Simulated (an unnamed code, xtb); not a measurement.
Molecule: GaF (charge 0, triplet; an excited state, the ground state being a closed-shell singlet). SMILES: [Ga][F]

Atoms: Ga1, F2. Bonds: Ga1-F2.

Optimised bond lengths (Å) and angles (degrees) at several levels: GFN-FF (a force field, blind to the spin state) with xtb; GFN1-xTB with xtb; HF/def2-TZVP with the unnamed code; r2SCAN/def2-TZVP with the unnamed code; wB97X-V/def2-TZVP with the unnamed code.

```tsv
coordinate	GFN-FF	GFN1-xTB	HF/def2-TZVP	r2SCAN/def2-TZVP	wB97X-V/def2-TZVP
Ga1-F2	1.750	1.835	[?]	1.762	1.764
```

Problem. Fill in the missing entries.

Solution. 
- Ga1-F2, HF/def2-TZVP: 1.739
